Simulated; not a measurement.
All-electron atom: Cd2+ in [Kr] 4d10.

All-electron calculation, scalar-relativistic Kohn-Sham, LDA (Slater exchange, Perdew-Wang correlation), spin-polarised, spherical densities, finite nucleus; Fermi nuclear charge, rms radius 4.6087 fm. Program: a radial shooting solver on a logarithmic mesh with Libxc functionals.

Energy parts (eV):
| part | energy |
|---|---|
| total | -152070.518 |
| kinetic | 158191.336 |
| electron-nucleus | -366945.291 |
| Hartree | 60730.642 |
| exchange-correlation | -4047.205 |

Orbitals (lengths in bohr, moments of r in powers of bohr; r(max) is where P^2 peaks):
| orbital | occ. | eigenvalue (eV) | <r^2> | r(max) |
|---|---|---|---|---|
| 1s | 2 | -26511.07 | 0.001252 | 0.01970 |
| 2s | 2 | -3952.863 | 0.02047 | 0.1114 |
| 2p | 6 | -3551.246 | 0.01612 | 0.08900 |
| 3s | 2 | -751.6258 | 0.1474 | 0.3243 |
| 3p | 6 | -619.8459 | 0.1485 | 0.3173 |
| 3d | 10 | -412.8897 | 0.1335 | 0.2655 |
| 4s | 2 | -124.8532 | 0.8757 | 0.7946 |
| 4p | 6 | -86.0237 | 1.056 | 0.8445 |
| 4d | 10 | -30.7103 | 1.885 | 0.9800 |

The highest occupied level is 4d at -30.710 eV. Summed over all electrons, <r^2> = 29.60 bohr^2, which gives a Langevin (diamagnetic) susceptibility term of -23.4 x 10^-6 cm^3/mol. For comparison, the ionisation energy in NIST's Atomic Spectra Database is 37.47 eV (measured). In exact Kohn-Sham theory the highest level is minus the ionisation energy, but local and semilocal functionals leave it too shallow, through self-interaction and a potential that decays too fast; potentials with the right tail come closer.

Run time: the calculation behind this took 0.17 s on one thread (processor not recorded).
